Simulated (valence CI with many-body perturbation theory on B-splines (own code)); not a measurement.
**Ra82+: input, log and results**

Calculated by relativistic CI+MBPT: four valence electrons over a frozen Dirac-Fock core [He], radial functions for each j: 6 s, 6 p, 5 d, 3 f, 1 g, with the one-electron correlation potential Σ1 (screened to all orders), the two-electron term Σ2, the three-electron term Σ3, Breit, model QED; selected single and double excitations, second order for the rest, scaled by the run's own slope (own B-spline code, finite nucleus).

Command, and the settings that its task file holds:

```sh
python run_cv.py task.json out
```

```
atom Ra  Z=88  mass_number=226  rms_radius_fm=5.7211
core [He]
valence 2s2 2p2
avg = 1
basis = S
breit = 1
cap = 10000
capref = 1200
cscale = 1
de = 0.0
dress = 0
eps = 2e-08
extrap = 1
h = 0.27
hh = 1
l2 = 1
lcore = 6
maxit = 60
n2 = 1
natural = 1
nlev = 21
nno = [3, 3, 3, 2, 1]
nroot = 26
nsp = [3, 3, 2, 1, 0]
pt2 = 1
qed = 1
rpa = 1
s1 = 1
s2 = 1
s3 = 1
screen = 1
tol = 2e-05
whole = 1
```

It took 3.6 s on 1 thread of Arm Neoverse V2 (shared host).

Log. The first blocks belong to the next ion, which gives the ionisation energy. Fields: 2J, parity (1 odd), roots, reference size, generating configurations, candidates as configurations/state functions, variational space P, stored matrix elements, Davidson steps; e2 is the range of second-order energies in hartree. The first line gives the box (bohr), its intervals, the orbitals and the steps of their self-consistent field. Window is the range of levels sought, series limit the energy at which the first omitted orbital would enter, core excitation an estimate of the first excitation out of the core, left out the lowest levels not solved, and shifts from estimates the range by which levels moved from their first estimate, all in cm⁻¹.

```
rmax 0.7 intervals 51 orbitals 36 references ['2s2 2p2', '2s 2p3', '2p4'] scf 2 t 0.3
2J=1 par=1 roots 2 ref 40 generators 2 cand 653/925 P 532/796 nnz 0 it 0
2J=1 par=1 roots 2 ref 40 generators 2 cand 153/169 P 556/830 nnz 0 it 0
   second order: generators 2 cand 129/135 e2 -0.00000 -0.00000
reference levels 448, estimated 168, window 127754300 1/cm; series limit 191672088, core excitation 699525738
2J=0 par=0 roots 7 ref 28 generators 8 cand 1287/1996 P 2357/3450 nnz 8.6e+05 it 4
2J=0 par=0 roots 7 ref 28 generators 10 cand 872/1397 P 2456/3598 nnz 9.2e+05 it 4
   second order: generators 13 cand 1605/2643 e2 -0.00001 -0.00000
2J=2 par=0 roots 5 ref 58 generators 5 cand 2196/6251 P 1268/3578 nnz 1.2e+06 it 4
2J=2 par=0 roots 5 ref 58 generators 8 cand 2571/8544 P 2271/6950 nnz 4.1e+06 it 5
   second order: generators 11 cand 2194/8112 e2 -0.00001 -0.00000
2J=4 par=0 roots 5 ref 64 generators 5 cand 1618/6140 P 1188/3586 nnz 1.3e+06 it 4
2J=4 par=0 roots 5 ref 64 generators 7 cand 2073/9988 P 2047/6959 nnz 4.9e+06 it 5
   second order: generators 9 cand 2302/10738 e2 -0.00002 -0.00000
2J=4 par=1 roots 5 ref 67 generators 4 cand 1612/6040 P 1125/3591 nnz 1.4e+06 it 4
2J=4 par=1 roots 5 ref 67 generators 5 cand 1615/7219 P 1916/6766 nnz 4.8e+06 it 5
   second order: generators 7 cand 1947/8693 e2 -0.00001 -0.00000
2J=2 par=1 roots 7 ref 62 generators 6 cand 2158/6208 P 1346/3582 nnz 1.2e+06 it 4
2J=2 par=1 roots 7 ref 62 generators 10 cand 2957/10119 P 2429/7190 nnz 4.3e+06 it 5
   second order: generators 13 cand 2094/7937 e2 -0.00001 -0.00000
2J=6 par=1 roots 2 ref 47 generators 2 cand 1420/6433 P 1132/3563 nnz 1.3e+06 it 4
2J=6 par=1 roots 2 ref 47 generators 3 cand 1442/8201 P 1806/6617 nnz 4.5e+06 it 5
   second order: generators 4 cand 1236/8235 e2 -0.00001 -0.00000
2J=0 par=1 roots 4 ref 24 generators 4 cand 966/1317 P 2228/3360 nnz 8.3e+05 it 4
2J=0 par=1 roots 4 ref 24 generators 7 cand 982/1472 P 2335/3520 nnz 9e+05 it 4
   second order: generators 9 cand 1456/2355 e2 -0.00000 -0.00000
left out: unestimated 185310769, estimated 139189736, shifts from estimates 0 to 92
operators 0.1
```

The Davidson iterations converged.

No measured spectrum was set against this ion. As an estimate, large intervals hold to a few tenths of a per cent, small ones and those within an open d or f shell to about a per cent.

```yaml
Valence_energy: -4216.252 hartree
Ionisation_energy: "27832 eV (NIST: 27830 ± 170 eV (theoretical))"
Reference_configurations_for_the_orbitals: 2s2 2p2, 2s 2p3, 2p4
Radial_orbitals: 36
Box_radius: 0.7032 bohr
Largest_variational_space: 7190
Lowest_levels: (2s^2 2p1/2^2) J=0 0.00, (2s^2 2p1/2 2p3/2) J=1 235.75, (2s^2 2p1/2 2p3/2) J=2 237.02, (2s 2p1/2^2 2p3/2) J=2 265.71, (2s 2p1/2^2 2p3/2) J=1 273.95, (2s^2 2p3/2^2) J=2 475.83, (2s^2 2p3/2^2) J=0 481.85, (2s 2p1/2 2p3/2^2) J=2 [a] 499.01, (2s 2p1/2 2p3/2^2) J=3 502.43, (2s 2p1/2 2p3/2^2) J=0 509.01, (2s 2p1/2 2p3/2^2) J=1 [a] 511.08, (2s 2p1/2 2p3/2^2) J=2 [b] 511.53, (2s 2p1/2 2p3/2^2) J=1 [b] 512.01, (2p1/2^2 2p3/2^2) J=2 543.20 Ry
```

Levels are named by their leading jj configuration (3d3/2^4 stands for four electrons in 3d with j = 3/2), which in mixed levels can hold well under half, so a name can repeat and another be missing. Letters in brackets count levels of one name in rising energy.
